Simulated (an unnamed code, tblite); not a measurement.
Forces on CuBr2(NCMe)2 (C₄H₆Br₂CuN₂) at its PBE-D4/def2-SVP geometry. Charge 0, multiplicity 2.

The xTB rows come from tblite.

GFN1-xTB (tblite), largest force 2.41 eV/Å:

```xyz
15
positions Å, forces eV/Å
Cu   -0.874   -0.650   -0.680   -0.363   -0.242   -0.268
Br   -1.546   -2.904   -0.694    0.107    0.016   -0.033
N    -0.641   -0.512    1.338   -0.236   -0.308    2.377
C    -0.797   -0.792    2.462    0.200    0.392   -1.913
C    -1.025   -1.200    3.836   -0.060   -0.133    0.310
H    -1.595   -2.153    3.844    0.295    0.498    0.012
H    -1.608   -0.429    4.379    0.304   -0.384   -0.302
H    -0.061   -1.355    4.359   -0.485    0.091   -0.285
Br   -2.408    0.115   -2.293   -0.012    0.044    0.103
N     0.695    0.462   -1.344    1.488    1.264   -1.380
C     1.308    1.111   -2.098   -1.101   -1.093    1.197
C     2.005    1.918   -3.081    0.139    0.192   -0.247
H     2.435    2.825   -2.610   -0.230   -0.470   -0.212
H     1.290    2.228   -3.870    0.376   -0.141    0.387
H     2.824    1.336   -3.549   -0.422    0.276    0.256
```

GFN2-xTB (tblite), largest force 2.61 eV/Å:

```
Cu -0.283 -0.187 -0.213
Br 0.150 0.199 0.078
N -0.234 -0.425 2.562
C 0.076 0.169 -1.645
C 0.051 0.080 -0.271
H 0.312 0.521 -0.107
H 0.316 -0.361 -0.389
H -0.475 0.111 -0.374
Br 0.193 0.034 0.175
N 1.531 1.428 -1.511
C -1.072 -0.901 0.869
C -0.126 -0.162 0.200
H -0.275 -0.520 -0.155
H 0.306 -0.211 0.463
H -0.471 0.225 0.316
```

PBE-D4/def2-TZVP (unnamed code), largest force 0.93 eV/Å:

```
Cu 0.042 0.027 0.035
Br 0.013 -0.003 -0.008
N -0.122 -0.207 0.897
C 0.087 0.166 -0.796
C -0.029 -0.053 0.160
H 0.160 0.268 -0.019
H 0.164 -0.206 -0.166
H -0.261 0.051 -0.156
Br -0.009 0.008 0.009
N 0.497 0.510 -0.589
C -0.458 -0.450 0.504
C 0.091 0.087 -0.114
H -0.125 -0.253 -0.107
H 0.178 -0.087 0.212
H -0.228 0.143 0.139
```

Wall times with 15 atoms in the input: PBE-D4/def2-TZVP single point in the unnamed code, 13 s on 4 threads, ran on Arm Neoverse V2. Time covers all that its run computed. The hosts were shared, and the unnamed code was a development build.
